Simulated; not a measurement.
One change: `CNC1C=N1` becomes `[GeH3][CH]1C=N1`.

PBE0-D4/def2-TZVP geometries, multiplicity 1. Each molecule was computed in one conformer, which needn't be the lowest.

Scalar relativity is left out up to krypton.

```json
{"property": "LUMO energy (B3LYP/def2-TZVPP) / eV", "`CNC1C=N1`": "-0.81"}
{"property": "HOMO–LUMO gap (PBE0/def2-TZVPP) / eV", "`CNC1C=N1`": "5.88"}
{"property": "size of the dipole moment (B3LYP/def2-TZVPP) / D", "`CNC1C=N1`": "1.45"}
{"property": "HOMO–LUMO gap (PBE/def2-TZVPP) / eV", "`CNC1C=N1`": "3.40"}
{"property": "HOMO energy (PBE0/def2-TZVPP) / eV", "`CNC1C=N1`": "-6.40"}
{"property": "HOMO energy (ωB97M-V/def2-TZVPP) / eV", "`CNC1C=N1`": "-8.68"}
```

Problem. Give the same properties after the change, and the shifts. (Estimate.)

Solution. Computed: 
```
                                        property  `[GeH3][CH]1C=N1`  shift
             LUMO energy (B3LYP/def2-TZVPP) / eV              -1.06  -0.25
            HOMO–LUMO gap (PBE0/def2-TZVPP) / eV               7.15   1.27
size of the dipole moment (B3LYP/def2-TZVPP) / D               2.11   0.66
             HOMO–LUMO gap (PBE/def2-TZVPP) / eV               4.73   1.33
              HOMO energy (PBE0/def2-TZVPP) / eV              -7.93  -1.53
           HOMO energy (ωB97M-V/def2-TZVPP) / eV             -10.15  -1.47
```

With PBE0 the HOMO falls by 1.53 eV and the LUMO falls by 0.26 eV, so the gap widens by about 1.27 eV. PBE moves the HOMO by -1.57 eV and ωB97M-V by -1.47 eV. Dipoles are sizes alone; their direction can turn.

B3LYP here is the variant with VWN-RPA as its local correlation; programs differ in this.

Positive LUMOs are unbound, so they and the gaps depend on the basis.

Wall-clock times of runs on species here (9 to 11 atoms): PBE0-D4/def2-TZVPP single point (2 runs), 3.3 to 3.9 s each on 2 to 4 threads; B97M-V/def2-TZVPP single point, 14 s on 2 threads; wB97M-V/def2-TZVPP single point (2 runs), 14 to 17 s each on 2 to 4 threads; PBE0-D4/def2-TZVP relaxation (2 runs), 44 to 54 s each on 2 to 4 threads; PBE0-D4/def2-TZVP vibrational analysis, 3 min on 2 threads. They ran on Arm Neoverse N1 or Arm Neoverse V1. The hosts were shared, so the times are rough. The program was a development build.
